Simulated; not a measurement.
Trial structure: Mo(O)2(OH), ligands placed rigidly round Mo1: trigonal planar.

```xyz
5

Mo     0.2779     0.4810     0.0037
O      1.9147     0.4810     0.0037
O     -0.5407     1.8988     0.0037
O     -0.5845    -1.0126     0.0037
H     -1.0674    -1.8482    -0.0149
```
Charge 0, spin multiplicity 2.

Level of theory: PBE0/def2-TZVP with def2 ECPs, unrestricted.

After 11 energy evaluations the energy has fallen by 14.5 kcal/mol and the intended bonds are there, in a shape that is pyramidal, angles summing to 346°. The end point (Cs): first-order saddle, 240i cm⁻¹. The lowest imaginary mode moves mainly H5.
Pushed off the saddle, the structure relaxes by a further 0.61 kcal/mol and now the bonds are those of the previous point, in a shape that is pyramidal, angles summing to 348° (now against before: sorted bond angles differing by up to 13°; H–O–Mo–O torsions 3/137° against 68°). The end point (C1): minimum.

Final geometry:
```xyz
5

Mo     0.2977     0.4573     0.3023
O      1.9295     0.5621    -0.0816
O     -0.5555     1.8164    -0.1957
O     -0.4908    -1.2335     0.1651
H     -1.3375    -1.5118    -0.1898
```

At the end point <S²> = 0.76. Spin–orbit coupling is left out, which matters for heavy atoms. The multiplicity was held at 2; other spin states were not compared, and one may lie lower. Bonds are judged by distance (1.2 times the sum of covalent radii, 1.32 for bridging hydrogen, 1.5 where pieces are held stiffly; atoms across a flat four-ring of two O, N, S or halogen bridges, and doubly bridged s-block atoms, are not joined).
